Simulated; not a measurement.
cis-[Ni(H2O)2(en)2]2+ (C₄H₂₀N₄NiO₂²⁺). Charge 2, multiplicity 3. Geometry r2SCAN-D4/def2-SVP.

Cartesian coordinates in Å:
```
C -2.7353 0.1063 0.1975
C -2.4143 -1.3521 -0.0595
C 2.0330 1.1258 1.5033
C 2.2989 -0.3652 1.4539
N -1.5174 0.7786 0.7206
N -1.2633 -1.4269 -0.9942
N 1.4745 1.5516 0.1954
N 1.0344 -1.0648 1.1064
Ni 0.1102 0.0653 -0.4174
O -0.5631 1.2653 -2.0753
O 1.5899 -0.6564 -1.8070
H -0.5925 0.9922 -3.0056
H -0.8048 2.2042 -2.0845
H 2.0373 -0.1321 -2.4895
H 1.8803 -1.5681 -1.9642
H -1.4279 0.5703 1.7207
H -1.6522 1.7937 0.6891
H -3.5909 0.2034 0.8852
H -3.0128 0.6040 -0.7458
H -2.1256 -1.8539 0.8799
H -3.3001 -1.8826 -0.4459
H -1.6010 -1.2333 -1.9428
H -0.9218 -2.3914 -1.0367
H 2.2416 1.6116 -0.4823
H 1.1249 2.5112 0.2712
H 2.9525 1.6759 1.7628
H 1.2897 1.3585 2.2851
H 3.0341 -0.5918 0.6649
H 2.7205 -0.7193 2.4085
H 0.4575 -1.1445 1.9505
H 1.2438 -2.0357 0.8556
```

Single mean-field runs in def2-TZVP are fitted with def2-universal-jkfit. At HF/STO-3G the charge 2 triplet is spin-contaminated (final ⟨S²⟩ up to 3.00, 2.00 for a pure state). Another isomer (triplet) lies 0.03 eV lower at PBE0-D4/def2-TZVP; other spin states weren't run for this one.

Question: Estimate the α-spin orbital energies around the gap (eV) with HF/STO-3G, PBE-D4/def2-SVP, PBE-D4/def2-TZVP, r2SCAN-D4/def2-TZVP, ωB97M-V/def2-TZVP.

Answer: 
```json
{"orbital": "HOMO−5", "HF/STO-3G": "-20.41", "PBE-D4/def2-SVP": "-14.58", "PBE-D4/def2-TZVP": "-14.68", "r2SCAN-D4/def2-TZVP": "-15.02", "ωB97M-V/def2-TZVP": "-19.53"}
{"orbital": "HOMO−4", "HF/STO-3G": "-19.98", "PBE-D4/def2-SVP": "-13.51", "PBE-D4/def2-TZVP": "-13.88", "r2SCAN-D4/def2-TZVP": "-14.63", "ωB97M-V/def2-TZVP": "-19.39"}
{"orbital": "HOMO−3", "HF/STO-3G": "-19.38", "PBE-D4/def2-SVP": "-13.44", "PBE-D4/def2-TZVP": "-13.80", "r2SCAN-D4/def2-TZVP": "-14.55", "ωB97M-V/def2-TZVP": "-19.11"}
{"orbital": "HOMO−2", "HF/STO-3G": "-19.02", "PBE-D4/def2-SVP": "-13.44", "PBE-D4/def2-TZVP": "-13.79", "r2SCAN-D4/def2-TZVP": "-14.52", "ωB97M-V/def2-TZVP": "-18.61"}
{"orbital": "HOMO−1", "HF/STO-3G": "-18.66", "PBE-D4/def2-SVP": "-12.68", "PBE-D4/def2-TZVP": "-12.92", "r2SCAN-D4/def2-TZVP": "-13.56", "ωB97M-V/def2-TZVP": "-17.45"}
{"orbital": "HOMO", "HF/STO-3G": "-17.80", "PBE-D4/def2-SVP": "-12.10", "PBE-D4/def2-TZVP": "-12.32", "r2SCAN-D4/def2-TZVP": "-12.95", "ωB97M-V/def2-TZVP": "-16.85"}
{"orbital": "LUMO", "HF/STO-3G": "2.09", "PBE-D4/def2-SVP": "-7.88", "PBE-D4/def2-TZVP": "-8.17", "r2SCAN-D4/def2-TZVP": "-7.54", "ωB97M-V/def2-TZVP": "-5.84"}
{"orbital": "LUMO+1", "HF/STO-3G": "3.86", "PBE-D4/def2-SVP": "-6.95", "PBE-D4/def2-TZVP": "-7.34", "r2SCAN-D4/def2-TZVP": "-6.58", "ωB97M-V/def2-TZVP": "-5.02"}
{"orbital": "LUMO+2", "HF/STO-3G": "3.94", "PBE-D4/def2-SVP": "-6.90", "PBE-D4/def2-TZVP": "-7.26", "r2SCAN-D4/def2-TZVP": "-6.54", "ωB97M-V/def2-TZVP": "-4.89"}
{"orbital": "LUMO+3", "HF/STO-3G": "5.38", "PBE-D4/def2-SVP": "-6.40", "PBE-D4/def2-TZVP": "-6.82", "r2SCAN-D4/def2-TZVP": "-6.13", "ωB97M-V/def2-TZVP": "-4.45"}
{"orbital": "LUMO+4", "HF/STO-3G": "6.94", "PBE-D4/def2-SVP": "-5.76", "PBE-D4/def2-TZVP": "-6.18", "r2SCAN-D4/def2-TZVP": "-5.42", "ωB97M-V/def2-TZVP": "-3.81"}
{"orbital": "LUMO+5", "HF/STO-3G": "6.98", "PBE-D4/def2-SVP": "-5.51", "PBE-D4/def2-TZVP": "-5.93", "r2SCAN-D4/def2-TZVP": "-5.15", "ωB97M-V/def2-TZVP": "-3.53"}
{"orbital": "β HOMO", "HF/STO-3G": "-5.67", "PBE-D4/def2-SVP": "-12.55", "PBE-D4/def2-TZVP": "-12.93", "r2SCAN-D4/def2-TZVP": "-13.66", "ωB97M-V/def2-TZVP": "-18.26"}
{"orbital": "β LUMO", "HF/STO-3G": "2.65", "PBE-D4/def2-SVP": "-10.35", "PBE-D4/def2-TZVP": "-10.70", "r2SCAN-D4/def2-TZVP": "-9.93", "ωB97M-V/def2-TZVP": "-6.02"}
```

Cost: 5 timed runs behind this (inputs of 31 atoms) took 1.9 to 7.5 s of wall time each (median 5.5 s), on one NVIDIA H100 GPU, with 2 threads of AMD EPYC 7R13. Among them: PBE-D4/def2-SVP single point, 3.1 s; PBE-D4/def2-TZVP single point, 5.5 s; r2SCAN-D4/def2-TZVP single point, 5.5 s; wB97M-V/def2-TZVP single point, 7.5 s. Launch command: `dft run in.yaml --threads 2 --pin off --events-out ev --progress --plain --max-ram 20480MiB --backend cuda --devices 0, --max-vram 18GiB`. Each time covers all that its run computed. The hosts and some GPUs were shared, and the program was a development build.
